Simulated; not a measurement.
A set of 12 reactions (hydrolysis), with CCSD(T)/CBS values in kJ/mol:

```tsv
reaction	ΔE
`ClB1CS1` + H₂O → `OB1CS1` + HCl	-28.6
`B[SiH2]C[SiH3]` + H₂O → `B[SiH2]O` + `C[SiH3]`	-76.9
`[OH][Hf]([OH])([OH])[Cl]` + H₂O → `[OH][Hf]([OH])([OH])[OH]` + HCl	48.6
`C[CH2][Sn][OH]` + H₂O → `[OH][Sn][OH]` + `CC`	-112.7
`C/C=N\C=C\Cl` + H₂O → `O/C=C\Cl` + `CC=N`	17.5
`[OH][In]([OH])[Cl]` + H₂O → `[OH][In]([OH])[OH]` + HCl	88.6
`B[CH](C)[GeH3]` + H₂O → `B[CH](O)[GeH3]` + CH₄	59.3
`[NH]=[Nb]([NH2])([NH2])[Cl]` + H₂O → `[NH]=[Nb]([NH2])([NH2])[OH]` + HCl	52.3
`FC([SiH3])[SiH2]S` + H₂O → `OC(F)[SiH2]S` + SiH₄	38.5
`[CH3][Mo](=[O])([F])=[S]` + H₂O → `[O]=[Mo]([OH])([F])=[S]` + CH₄	-89.5
`[NH]=[V]([NH2])([OH])[Cl]` + H₂O → `[NH]=[V]([NH2])([OH])[OH]` + HCl	44.1
`C[Si](C)(P)Cl` + H₂O → `C[Si](C)(O)P` + HCl	17.4
```

Computed with an electronic-structure code on PBE0-D4/def2-TZVP structures; ΔE is electronic, products minus reactants. CCSD(T)/CBS adds triple-zeta CCSD(T) − MP2 to the extrapolated MP2 energy (def2 sets, frozen cores). This one scheme is used for every species. Double bonds are as drawn, so ΔE can hold a change between cis and trans. Functionals use def2-TZVPP. B3LYP here is the variant with VWN-RPA as its local correlation; programs differ in this. Elements past krypton have def2 core potentials. For Ge, Hf, In, Mo, Nb, Sn, V outer-core shells are correlated without core-valence functions, which leaves a few kJ/mol of doubt a bond. Scalar relativity is left out up to krypton. One conformer a species, not always the lowest.

Q: Give the mean, mean absolute and largest difference (level minus CCSD(T)/CBS, kJ/mol) for: r2SCAN-D4, B3LYP-D4, PBE, r2SCAN, PBE0, HF/def2-TZVPP, MP2/def2-TZVPP, CCSD/def2-TZVPP, CCSD(T)/def2-TZVPP, MP2/def2-QZVPP, SCS-MP2/def2-QZVPP, HF/CBS(def2), MP2/CBS(def2), CCSD/CBS(def2). (Best estimate.)

A: Computed: 
| level | mean | mean absolute | largest |
| --- | --- | --- | --- |
| r2SCAN-D4 | -7.6 | 7.9 | -23.6 |
| B3LYP-D4 | -7.4 | 7.5 | -19.2 |
| PBE | -8.4 | 8.6 | -29.2 |
| r2SCAN | -8.3 | 8.7 | -24.3 |
| PBE0 | -4.5 | 6.0 | -17.9 |
| HF/def2-TZVPP | -8.7 | 12.0 | -26.1 |
| MP2/def2-TZVPP | 2.0 | 4.5 | 22.5 |
| CCSD/def2-TZVPP | -3.9 | 4.2 | -7.6 |
| CCSD(T)/def2-TZVPP | -3.3 | 3.8 | -7.9 |
| MP2/def2-QZVPP | 3.9 | 5.4 | 23.8 |
| SCS-MP2/def2-QZVPP | -0.3 | 4.2 | 16.9 |
| HF/CBS(def2) | -8.6 | 11.9 | -26.5 |
| MP2/CBS(def2) | 5.3 | 6.5 | 24.4 |
| CCSD/CBS(def2) | -0.6 | 2.2 | 4.3 |

The largest T1 diagnostic in the set is 0.030, for `[NH]=[V]([NH2])([OH])[Cl]` (customary mark 0.02).

CCSD(T)/CBS is a level of theory with its own doubt, and the functionals carry their triple-zeta basis error, so these figures describe this set and don't rank the functionals.

Wall-clock times of runs on species here (2 to 14 atoms): PBE0-D4/def2-TZVPP single point (31 runs), 0.2 to 8.5 s each on 2 to 4 threads; B3LYP-D4/def2-TZVPP single point (31 runs), 0.25 to 14 s each on 2 to 4 threads; CCSD(T)/def2-QZVPP single point (8 runs), 0.95 s to 4.8 min each on 2 threads, plus one NVIDIA H100 GPU for 3 of the runs; MP2/def2-QZVPP single point (22 runs), 6 to 42 s each on 2 to 4 threads; CCSD(T)/def2-TZVPP single point (31 runs), 0.25 s to 14 min each on 2 to 4 threads, plus one NVIDIA H100 GPU for 3 of the runs; PBE0-D4/def2-TZVP vibrational analysis (26 runs), 0.8 s to 4.6 min each on 2 to 4 threads, plus one NVIDIA H100 GPU for one of the runs. They ran on various AMD EPYC, Arm Neoverse and Intel Xeon processors (where recorded). Some hosts and some GPUs were shared with other jobs. The program was a development build.
